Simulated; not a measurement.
Stepwise reaction of `[CH3][Y]([CH3])[F]` with ammonia, as a gas-phase model of exchange steps in deposition or etching. ΔE in kJ/mol.

Gas-phase electronic energies from the program, PBE0-D4/def2-TZVP geometries. CCSD(T)/CBS is the MP2 limit (def2-TZVPP, def2-QZVPP) plus CCSD(T) − MP2 in def2-TZVPP, frozen cores. This one scheme is used for every species. DFT in def2-TZVPP. B3LYP here is the variant with VWN-RPA as its local correlation; programs differ in this. Elements past krypton have def2 core potentials. For Y outer-core shells are correlated without core-valence functions, which leaves a few kJ/mol of doubt a bond. Each species was taken in one conformer, which may not be the lowest.

```tsv
step	reaction	PBE-D4	B3LYP-D4	ωB97M-V	CCSD(T)/CBS
1	`[CH3][Y]([CH3])[F]` + NH₃ → `[CH3][Y]([NH2])[F]` + CH₄	-124.9	-132.3	-130.3	-130.2
2	`[CH3][Y]([NH2])[F]` + NH₃ → `[NH2][Y]([NH2])[F]` + CH₄	-125.3	-130.7	-124.8	-125.0
```

(1) By hand: ΔE of the 2 steps together at CCSD(T)/CBS.

Answers

(1) (-130.2) + (-125.0) = -255.2 kJ/mol, or -127.6 kJ/mol a step.

In ΔE each step is higher than the one before. All are downhill at CCSD(T)/CBS. PBE-D4 differs from CCSD(T)/CBS by -0.3 to 5.3 kJ/mol a step. Isolated molecules leave out the surface, adducts and barriers. Largest T1 diagnostic: 0.013.

Wall times of runs on species here (4 to 10 atoms): PBE-D4/def2-TZVPP single point (5 runs), 0.3 to 2.6 s each; CCSD(T)/def2-TZVPP single point (5 runs), 0.55 s to 1.8 min each. They ran on 2 to 4 threads of various AMD EPYC, Arm Neoverse and Intel Xeon processors (where recorded). Some hosts were shared with other jobs. The program was a development build.
